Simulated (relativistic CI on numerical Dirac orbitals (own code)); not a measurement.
## Forbidden lines of Mt⁵⁺

These numbers are calculated, not measured: Dirac-Coulomb-Breit CI, KLI orbitals optimised for each configuration, model QED (radiative potential, 1s self-energy scaled to tabulated hydrogen-like ionisation energies), valence Slater integrals scaled by 0.85, P86 correlation energy added to each configuration (own radial code, finite nucleus).

Configuration list (outside the closed core [Xe] 4f14 5d10 5f14): 6s²6p⁶6d⁴, 6s²6p⁶6d³7s, 6s²6p⁶6d³7p, 6s²6p⁶6d³6f, 6s²6p⁶6d²7s7p, 6s²6p⁶6d³6g, 6s²6p⁶6d³8s, 6s²6p⁶6d³7d, 6s²6p⁵6d⁵, 6s²6p⁶6d³8p, 6s²6p⁶6d²6f7s, 6s²6p⁶6d³7f, 6s²6p⁶6d³9s, 6s²6p⁶6d³8d, 6s²6p⁶6d³5g, 6s²6p⁶6d³9p, 6s²6p⁶6d²5g6f, 6s²6p⁶6d²6f6g, 6s²6p⁵6d⁴7s, 6s6p⁶6d⁵, 6s²6p⁶6d²5g7p, 6s²6p⁶6d²6g7p, 6s²6p⁶6d²7s², 6s²6p⁶6d7s²7p, 6s²6p⁶6d6f7s², 6s²6p⁶6d6g7s², 6s²6p⁶6d7s²8s, 6s²6p⁶6d7s²7d, 6s²6p⁶6d²6f², 6s²6p⁶6d6f²7s, 6s²6p⁶6d6f²7p, 6s²6p⁶6d6f³, 6s²6p⁶6d6f²6g, 6s²6p⁶6d6f²8s, 6s²6p⁶6d6f²7d, 6s²6p⁶6d²7p², 6s²6p⁶6d7s7p², 6s²6p⁶6d7p³, 6s²6p⁶6d6f7p², 6s²6p⁶6d6g7p², 6s²6p⁶6d7p²8s, 6s²6p⁶6d7p²7d. Double excitations out of closed p, d and f shells are left out; levels of such configurations are missing from the list, as are those of other unlisted configurations, and high levels can miss mixing partners. These lack a partner that the ground configuration has and come out too high: 6s²6p⁶6d³8p, 6s²6p⁶6d³7f, 6s²6p⁶6d³9s, 6s²6p⁶6d³8d, 6s²6p⁶6d³5g.

```tsv
λ vac (nm)	Lower	Upper	Type	A (s⁻¹)	gf	Branching (%)
173.75	6s²6p⁶6d⁴ ³P0 [1]	6s²6p⁶6d³7s ⁵F2 [18]	E2	3.82e+01	8.65e-08	28.2
190.56	6s²6p⁶6d⁴ ⁵D1 [2]	6s²6p⁶6d³7s ⁵F3 [25]	E2	5.54e+01	2.11e-07	32.4
255.00	6s²6p⁶6d⁴ ⁵D2 [3]	6s²6p⁶6d⁴ ³F3 [20]	M1	2.64e+01	1.80e-07	7.3
312.53	6s²6p⁶6d⁴ ⁵D3 [5]	6s²6p⁶6d⁴ ³F4 [19]	M1	5.18e+01	6.83e-07	24.3
313.72	6s²6p⁶6d⁴ ⁵D2 [3]	6s²6p⁶6d⁴ ³F2 [17]	M1	4.84e+01	3.57e-07	25.7
318.87	6s²6p⁶6d⁴ ⁵D3 [5]	6s²6p⁶6d³7s ⁵F2 [18]	M1	6.98e+01	5.32e-07	51.5
341.06	6s²6p⁶6d⁴ ⁵D0 [6]	6s²6p⁶6d⁴ ³D1 [21]	M1	1.48e+02	7.77e-07	34.9
354.87	6s²6p⁶6d⁴ ⁵D3 [5]	6s²6p⁶6d⁴ ³F2 [17]	M1	8.80e+01	8.31e-07	46.8
372.23	6s²6p⁶6d⁴ ³F2 [7]	6s²6p⁶6d⁴ ³D1 [21]	M1	1.37e+02	8.56e-07	32.3
381.77	6s²6p⁶6d⁴ ³H4 [8]	6s²6p⁶6d⁴ ¹G4 [22]	M1	8.40e+01	1.65e-06	49.3
403.04	6s²6p⁶6d⁴ ³G3 [9]	6s²6p⁶6d⁴ ¹G4 [22]	M1	5.46e+01	1.20e-06	32.0
409.66	6s²6p⁶6d⁴ ³F4 [4]	6s²6p⁶6d⁴ ³F3 [14]	M1	7.25e+01	1.28e-06	79.4
415.16	6s²6p⁶6d⁴ ³H5 [11]	6s²6p⁶6d⁴ ¹I6 [27]	M1	9.06e+01	3.04e-06	56.0
418.55	6s²6p⁶6d⁴ ⁵D1 [2]	6s²6p⁶6d⁴ ³F2 [7]	M1	1.52e+02	2.00e-06	77.3
429.00	6s²6p⁶6d⁴ ³F2 [7]	6s²6p⁶6d⁴ ³F3 [20]	M1	1.87e+02	3.61e-06	51.5
435.40	6s²6p⁶6d⁴ ³D2 [12]	6s²6p⁶6d⁴ ³F2 [28]	M1	7.49e+01	1.06e-06	24.3
466.49	6s²6p⁶6d⁴ ⁵D1 [2]	6s²6p⁶6d⁴ ⁵D0 [6]	M1	3.57e+02	1.16e-06	100.0
475.56	6s²6p⁶6d⁴ ³H6 [13]	6s²6p⁶6d⁴ ¹I6 [27]	M1	7.06e+01	3.11e-06	43.6
476.24	6s²6p⁶6d⁴ ³G3 [9]	6s²6p⁶6d⁴ ³F3 [20]	M1	1.31e+02	3.11e-06	36.0
482.32	6s²6p⁶6d⁴ ³H5 [11]	6s²6p⁶6d⁴ ³G5 [23]	M1	3.92e+01	1.50e-06	27.6
493.15	6s²6p⁶6d⁴ ³D2 [12]	6s²6p⁶6d³7s ⁵F3 [25]	M1	4.57e+01	1.17e-06	26.7
503.71	6s²6p⁶6d⁴ ³F4 [4]	6s²6p⁶6d⁴ ³H5 [11]	M1	6.00e+01	2.51e-06	96.8
512.66	6s²6p⁶6d⁴ ⁵D2 [3]	6s²6p⁶6d⁴ ³P1 [10]	M1	1.10e+02	1.30e-06	96.5
530.25	6s²6p⁶6d⁴ ³H4 [8]	6s²6p⁶6d⁴ ³F4 [19]	M1	1.30e+02	4.94e-06	61.3
548.92	6s²6p⁶6d⁴ ⁵D2 [3]	6s²6p⁶6d⁴ ³G3 [9]	M1	5.32e+01	1.68e-06	44.9
628.70	6s²6p⁶6d⁴ ⁵D2 [3]	6s²6p⁶6d⁴ ³F2 [7]	M1	4.31e+01	1.28e-06	21.9
635.50	6s²6p⁶6d⁴ ³G4 [15]	6s²6p⁶6d⁴ ³G5 [23]	M1	4.77e+01	3.17e-06	33.6
688.67	6s²6p⁶6d⁴ ⁵D3 [5]	6s²6p⁶6d⁴ ³G3 [9]	M1	6.41e+01	3.19e-06	54.2
689.14	6s²6p⁶6d⁴ ³P0 [1]	6s²6p⁶6d⁴ ⁵D1 [2]	M1	8.83e+01	1.89e-06	100.0
703.63	6s²6p⁶6d⁴ ³F4 [4]	6s²6p⁶6d⁴ ³H4 [8]	M1	8.26e+01	5.52e-06	85.5
```

Terms are leading LS components. Brackets give the number of a level in order of energy, since labels repeat. The list gives strong lines, with weight on those to low levels, among the lowest 400 of 11375 levels, so that lines to higher ones, which can be the strongest, are missing. Levels whose partners in the same complex of configurations lie outside the list can be far off, and so can their lines. Rates are taken at the computed energies, electric ones in the length gauge.

At this charge configurations can still be misplaced by up to about 7 % of their energy. Levels and lines within the n = 5 or 6 shells can be off by up to 10 % or somewhat more, and those that change n by about 2 %, since core polarisation is missing.

LS names give the leading component of a level, which can be under half, so a name can repeat, a term be missing and a line seem to break the LS rules.

Time and hardware: the run behind this needed 20 s of wall time on one thread of Arm Neoverse V1. The host was shared with other jobs, which can slow a run.
